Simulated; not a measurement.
The gradient vanishes at this geometry of ClH3OSi2.

```xyz
7

O     -0.9234     1.3234     0.3268
Si     1.6686    -1.0831    -0.0234
Cl    -0.4314    -1.3537    -1.3215
Si    -0.3891    -0.2072     0.5503
H     -0.3239     1.9164    -0.1329
H      1.8504     0.2469    -0.7605
H     -1.4511    -0.8426     1.3612
```
Charge 0, spin multiplicity 1.

### Question
A frequency calculation with PBE0/def2-TZVP, restricted follows. What does it show?

### Answer
Minimum. Vibrational wavenumbers (cm⁻¹): 170, 182, 216, 361, 422, 450, 574, 652, 698, 798, 907, 934 (the lowest ones). Another start of this set ends 38.2 kcal/mol lower at this level (bonds 1 Cl–Si, 3 H–Si, 2 O–Si; Cs).
